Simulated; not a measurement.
Saddle point of CH₆BFO₂, singlet (BH₂O₂F ([OH][B]([OH])[F]) + CH₄ → CH₅BO₂ ([CH3][B]([OH])[OH]) + HF; bonds formed: B1–C6, F2–H5; bonds broken: B1–F2, H5–C6), PBE0-D4/def2-TZVP structure:

```
atom    x (Å)    y (Å)    z (Å)
  B1  -0.3210   0.0755  -0.4804
  F2   1.0531  -0.5888  -1.2644
  O3  -0.4014   1.3990  -0.8442
  O4  -1.3988  -0.7508  -0.6471
  H5   0.9536  -0.5793  -0.0926
  C6   0.4084  -0.2356   1.1068
  H7   0.4458   1.8403  -0.9161
  H8  -1.9717  -0.4408  -1.3522
  H9  -0.5390   0.0730   1.5517
 H10   0.5908  -1.2449   1.4857
 H11   1.1801   0.4524   1.4528
```

Energies are electronic, without zero-point energy. Barriers and step energies count from the start structure reached by relaxing down the imaginary mode; all methods use the PBE0-D4 structures, on which another method's saddle can fall below an end. Basis: def2-TZVPP, with def2-QZVPP for the basis limit; cores frozen in the correlated methods. B3LYP uses VWN-RPA correlation. Extrapolation: Hartree–Fock as exp(−7.88 √X), correlation as X^−2.97.

| method | barrier (kcal/mol) | step energy (kcal/mol) |
| --- | --- | --- |
| SPW92 | 50.11 | 20.02 |
| PBE-D4 | 59.85 | 23.33 |
| BLYP-D4 | 66.82 | 25.60 |
| r2SCAN-D4 | 64.30 | 26.46 |
| B97M-V | ? | 27.94 |
| PBE0-D4 | 64.70 | 24.20 |
| B3LYP-D4 | 70.09 | 26.14 |
| r2SCAN0-D4 | 67.48 | 26.41 |
| BHLYP-D4 | 75.95 | 27.50 |
| CAM-B3LYP-D4 | 69.90 | 26.09 |
| wB97X-V | 67.94 | 25.67 |
| wB97M-V | 67.32 | 25.74 |
| B2PLYP | ? | 26.41 |
| PBE-QIDH | 67.88 | 25.02 |
| RPA on PBE | 69.80 | 26.47 |
| HF | ? | 32.37 |
| MP2 | 68.03 | 25.24 |
| CCSD | 73.59 | 26.66 |
| CCSD(T) | 70.18 | 25.91 |

Question: Fill in the withheld barriers. (An estimate is asked for; the value comes from the calculation.)

Answer: By the calculation: B2PLYP 70.88; HF 91.51; B97M-V 70.17 kcal/mol. Each is the energy of the saddle less that of the start structure, by the same method.

For comparison, the barrier by CCSD(T) at an estimated basis limit (MP2 extrapolated from triple and quadruple zeta, plus CCSD(T) − MP2 in triple zeta) is 70.08 kcal/mol.

T1 diagnostic: at most 0.013. The end structure is not quite a true minimum (one mode of 30i cm⁻¹).

Labels in which every atom is bracketed show which atoms are joined, not bond orders.

For scale, one of the runs: CCSD(T)/def2-TZVPP, 239 basis functions (an equivalent command: `dft run in.yaml --threads 4`). Hardware: 4 CPU threads, shared host. Wall time 2.2 min; peak host memory 5 GiB.
